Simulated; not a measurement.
Reactions of ClFH$_{4}$SSi$_{2}$, SMILES `F[SiH2]S[SiH2]Cl`.

Gas-phase electronic energies from the program, PBE0-D4/def2-TZVP geometries. CBS: MP2 limit from def2 TZ/QZ plus the TZ coupled-cluster correction, frozen cores. This one scheme is used for every species, atoms too. Double bonds are as drawn, so ΔE can hold a change between cis and trans. DFT in def2-TZVPP. Open shells (•) are unrestricted, without spin–orbit coupling. Spin–orbit coupling would lower the free atoms: a little for Cl, F, S, Si. def2 core potentials past Kr. For Br, Ge, W outer-core shells are correlated without core-valence functions, so the limit isn't a true one: a few kJ/mol of doubt a bond, and 10 to 20 or more in all where bonds break to atoms. Scalar relativity is left out up to krypton. Each species was taken in one conformer, which may not be the lowest.

| reaction | CCSD(T)/CBS(def2) (kcal/mol) |
| --- | --- |
| `F[SiH2]S[SiH2]Cl` + `C1CO1` → `F[SiH2]C1CO1` + `S[SiH2]Cl` | ? |
| `F[SiH2]S[SiH2]Cl` → Cl• + F• + 4 H• + S• + 2 Si• | 710.4 |
| `F[SiH2]S[SiH2]Cl` + `F[SiH](Br)N[SiH3]` → `F[SiH](F)S[SiH2]Cl` + `[SiH3]N[SiH2]Br` | 0.3 |
| `F[SiH2]S[SiH2]Cl` + H₂O → `O[SiH2]S[SiH2]F` + HCl | 0.4 |
| `F[SiH2]S[SiH2]Cl` + `[CH3][W]([NH2])(=[O])=[O]` → `N[SiH2]S[SiH2]F` + `[CH3][W](=[O])(=[O])[Cl]` | -1.8 |
| `F[SiH2]S[SiH2]Cl` + NH₃ → `N[SiH2]S[SiH2]F` + HCl | 9.7 |
| `F[SiH2]S[SiH2]Cl` + `NBO` → `NB(O)[SiH2]F` + `S[SiH2]Cl` | 23.1 |
| `F[SiH2]S[SiH2]Cl` + H₂ → `F[SiH2]S[SiH3]` + HCl | ? |
| `F[SiH2]S[SiH2]Cl` + `[ZnH][O][GeH3]` → `F[SiH2][O][ZnH]` + `Cl[SiH2][S][GeH3]` | -21.9 |
| `F[SiH2]S[SiH2]Cl` + `O/C=C/[SiH3]` → `O/C=C/[SiH2]Cl` + `F[SiH2]S[SiH3]` | ? |

(1) Fill in the missing values. (An estimate is asked.)

Largest T1 diagnostic: 0.023, for `[CH3][W](=[O])(=[O])[Cl]`.

Answers

(1) Computed: `F[SiH2]S[SiH2]Cl` + `C1CO1` → `F[SiH2]C1CO1` + `S[SiH2]Cl`: +18.0 kcal/mol; `F[SiH2]S[SiH2]Cl` + H₂ → `F[SiH2]S[SiH3]` + HCl: +19.0 kcal/mol; `F[SiH2]S[SiH2]Cl` + `O/C=C/[SiH3]` → `O/C=C/[SiH2]Cl` + `F[SiH2]S[SiH3]`: +0.4 kcal/mol.

Wall times of runs on species here (2 to 11 atoms): PBE0-D4/def2-TZVPP single point (23 runs), 0.05 to 7.5 s each on 2 to 4 threads; PBE0-D4/def2-TZVP relaxation (23 runs), 0.15 s to 2.3 min each on 2 to 4 threads, plus one NVIDIA H100 GPU for one of the runs; CCSD(T)/def2-TZVPP single point (21 runs), 0.1 s to 6.7 min each on 2 to 4 threads, plus one NVIDIA H100 GPU for 2 of the runs; PBE0-D4/def2-TZVP vibrational analysis (17 runs), 0.15 s to 8.5 min each on 2 to 4 threads. They ran on various AMD EPYC, Arm Neoverse and Intel Xeon processors (where recorded). Some hosts and some GPUs were shared with other jobs. The program was a development build.
